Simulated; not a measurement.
Several settings on one geometry of NbCp2(NCO)2 (C12H10N2NbO2) (that of the charge 0 doublet, PBE-D4/def2-SVP). The program on 2 threads of AMD EPYC 7R13 on a shared host and a share (18 GiB) of an NVIDIA H100 80GB HBM3; times are rough.

```xyz
27

Nb    0.0629    0.0038    0.0016
C    -1.8345    0.0831    1.4596
C    -0.9342    1.1123    1.8789
C     0.2347    0.4656    2.4013
C     0.0535   -0.9372    2.3012
C    -1.2130   -1.1895    1.6977
H    -2.8446    0.2433    1.0674
H    -1.1097    2.1938    1.8407
H     1.1358    0.9693    2.7680
H     0.7965   -1.6969    2.5680
H    -1.6406   -2.1763    1.4816
C    -1.8336   -0.2950   -1.4439
C    -0.8004   -1.1735   -1.8949
C     0.2649   -0.3512   -2.3980
C    -0.1169    1.0104   -2.2597
C    -1.4014    1.0597   -1.6491
H    -2.8061   -0.6080   -1.0484
H    -0.8202   -2.2694   -1.8853
H     1.2260   -0.7102   -2.7827
H     0.5079    1.8764   -2.5053
H    -1.9630    1.9681   -1.3977
N     1.4953    1.4681    0.0269
C     2.4593    2.2012    0.0446
O     3.3877    2.9514    0.0631
N     1.5922   -1.3573   -0.0445
C     2.5750   -2.0614   -0.1134
O     3.5263   -2.7804   -0.1776
```

Totals from different functionals, basis sets or treatments of relativity can't be compared as stabilities.

In the def2 sets Nb takes a core potential; there is no spin–orbit coupling. Correlated methods freeze 16 core orbitals; core or outer-core shells of Nb are correlated, in sets that lack core-valence functions.

The spins typed aren't always the lowest for that charge.

**Question.** Give the basis size and estimate the energy, ⟨S²⟩ and time of these runs.

| run | method | charge | state | further keys |
| --- | --- | --- | --- | --- |
| 1 | UHF/def2-mTZVP | -1 | singlet | final_grid: {core_spheres: 20, valence_spheres: 16, degree: 47}; forces asked |
| 2 | ROKS PBE-D3(BJ)-ATM/def2-SVPD | 0 | doublet | fitting: {mean_field: def2-universal-jkfit}; forces asked |
| 3 | UKS B2PLYP/def2-SVP | 0 | doublet | fitting: {mean_field: def2-universal-jkfit}; pseudopotentials: {relativity: none} |

**Answer.** 
```csv
run,functions,energy (Eh),⟨S²⟩,wall time
1,377,-775.5320,0.01,53 s
2,440,-779.0872,–,13 s
3,305,-778.9699,0.76,11 s
```

The highest occupied level of an anion often lies above zero with these methods, and sets without diffuse functions describe the outer electron poorly.
